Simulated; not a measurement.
Consider the ligand exchange at a B–C bond: `BC=C1CC1` + `N=CCl` → `B/N=C\Cl` + `C=C1CC1`.

Program: an electronic-structure code. Geometries: PBE0-D4/def2-TZVP. ΔE: electronic, gas phase. CCSD(T)/CBS adds triple-zeta CCSD(T) − MP2 to the extrapolated MP2 energy (def2 sets, frozen cores). This one scheme is used for every species. Functionals use def2-TZVPP. B3LYP here is the variant with VWN-RPA as its local correlation; programs differ in this. One conformer a species, not always the lowest.

```csv
level,ΔE (kcal/mol),difference from CCSD(T)/CBS
PBE-D4,-23.6,-3.4
r2SCAN-D4,-22.7,-2.5
PBE0-D4,-21.9,-1.7
ωB97X-V,-20.2,0.0
ωB97M-V,-20.7,-0.5
B2PLYP,-22.0,-1.8
r2SCAN,-22.8,-2.6
B3LYP,-23.3,-3.1
HF/def2-TZVPP,-17.9,2.3
MP2/def2-TZVPP,-20.4,-0.2
SCS-MP2/def2-TZVPP,-19.9,0.3
CCSD(T)/def2-TZVPP,-20.2,0.0
SCS-MP2/def2-QZVPP,-19.9,0.3
HF/CBS(def2),-17.9,2.3
MP2/CBS(def2),-20.4,-0.2
CCSD/CBS(def2),-19.9,0.3
CCSD(T)/CBS,-20.2,0
```

Largest T1 diagnostic among the species: 0.014.

In def2-TZVPP, CCSD(T) changes the Hartree–Fock value by −2.2 kcal/mol (the triples alone add −0.3 kcal/mol) and MP2 changes it by −2.5 kcal/mol. From PBE to PBE0 (25 % exact exchange), in def2-TZVPP and without D4, ΔE moves by +1.7 kcal/mol.

CCSD(T)/CBS has its own doubt, a few kJ/mol and more with outer-core shells, so smaller differences from it don't rank the levels.

Wall-clock times of runs on species here (5 to 12 atoms): PBE-D4/def2-TZVPP single point (4 runs), 1.1 to 1.8 s each; B97M-V/def2-TZVPP single point (3 runs), 4.2 to 5 s each; MP2/def2-QZVPP single point (3 runs), 11 to 17 s each; PBE0-D4/def2-TZVP vibrational analysis (3 runs), 28 to 63 s each. They ran on 2 to 4 threads of various Arm Neoverse and Intel Xeon processors. The hosts were shared, and the program was a development build.
